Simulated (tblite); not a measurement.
Species: C3HF5NO (doublet state).
Geometry (GFN2-xTB, Å), atoms numbered from 1 in this order:
```xyz
11
C3HF5NO angstrom
N      1.9907   -0.5247   -0.4110
C      1.1273    0.2635    0.1281
O      1.4151    0.8769    1.1559
C     -0.2513    0.3632   -0.5593
F     -0.5794    1.6476   -0.7942
F     -0.2281   -0.2676   -1.7457
C     -1.3479   -0.2819    0.3379
F     -1.4924    0.3965    1.4703
F     -1.0082   -1.5333    0.6501
F     -2.5236   -0.3181   -0.2759
H      2.9032   -0.6193    0.0178
```

Level: GFN2-xTB in tblite, geometry and Hessian alike; calculated harmonic values, unscaled, isolated species. Errors from tens to a few hundred cm⁻¹ against measured bands are possible. One conformer, not necessarily the lowest. Open shells enter through the occupations alone, without spin polarisation, and single modes of such species can be off by tens of per cent.

Harmonic wavenumbers (cm⁻¹): 27.6, 40.4, 109.1, 165.8, 189.4, 242.1, 326.6, 336.1, 355.8, 456.3, 473.4, 508.4, 561.2, 566.9, 609.2, 675.2, 708.3, 952.3, 963.8, 1102.9, 1106.7, 1119.3, 1128.3, 1181.4, 1450.2, 1601.8, 3403.1.

A = 1905, B = 1198, C = 1113 MHz; mass 161.998 u (most abundant isotopes); point group C1, symmetry number 1; spin multiplicity 2.

Q: Zero-point energy?

A: ½Σν̃ = 10181 cm⁻¹ = 121.79 kJ/mol.

Q: What is S at 350 K and 1 bar for an ideal gas of classical rigid rotors and harmonic oscillators?

A: Translation 175.64, rotation 124.29, vibration 142.57, spin (R ln 2) 5.76: S = 448.3 J/(mol K).

Q: And Cp and H(350 K) − H(0)?

A: Cp = 161.13 J/(mol K), of which vibrations give 127.87 (their classical limit is 27 R = 224.5); H(350 K) − H(0) = 36.16 kJ/mol without the zero-point energy, 24.52 from vibrations.

Q: How do the functions run with temperature in this model?

A: 
| T (K) | S (J/(mol K)) | Cp (J/(mol K)) | H − H(0) (kJ/mol) | G − H(0) (kJ/mol) | ln q(vib) |
| --- | --- | --- | --- | --- | --- |
| 150 | 340.6 | 96.6 | 9.84 | -41.25 | 3.70 |
| 250 | 398.8 | 133.0 | 21.39 | -78.32 | 6.26 |
| 298.15 | 423.5 | 147.5 | 28.15 | -98.12 | 7.46 |
| 400 | 470.5 | 172.5 | 44.51 | -143.71 | 9.91 |
| 600 | 547.0 | 203.7 | 82.44 | -245.77 | 14.34 |
| 900 | 634.5 | 226.4 | 147.40 | -423.65 | 20.07 |

q(vib) and H(0) count from the zero-point level.

Q: Blend soft modes into free rotors: weight 1/[1 + (100 cm⁻¹/ν̃)⁴] for the oscillator and the rest for a rotor with moment μB/(μ + B), μ = h/(8π²ν), B = 10⁻⁴⁴ kg m². What vibrational entropy results?

A: 126.18 J/(mol K) in place of 142.57, which changes −T·S at 350 K by +5.73 kJ/mol.

Q: Which modes carry the vibrational entropy at 350 K?

A: 27.6 cm⁻¹: 26.41; 40.4 cm⁻¹: 23.25; 109.1 cm⁻¹: 15.05; 165.8 cm⁻¹: 11.66; 189.4 cm⁻¹: 10.60; 242.1 cm⁻¹: 8.69 J/(mol K); the other 21 give 46.90 together.

Q: What must be added to the electronic energy to get the Gibbs energy at 350 K and 1 bar?

A: ZPE + [H(350 K) − H(0)] − T·S = 121.79 + 36.16 − 156.89 = 1.06 kJ/mol.

Hindered rotation and anharmonicity are outside this model. Other conformers, if any are populated, would add a mixing term that is left out. The structure is chiral; the term R ln 2 for an equal mix with its mirror image is left out.

Time: 0.27 s. Hardware: an Arm Neoverse V2 with one thread, shared host with 96 logical CPUs at a one-minute load of 59. This covers the Hessian and the dipole derivatives.
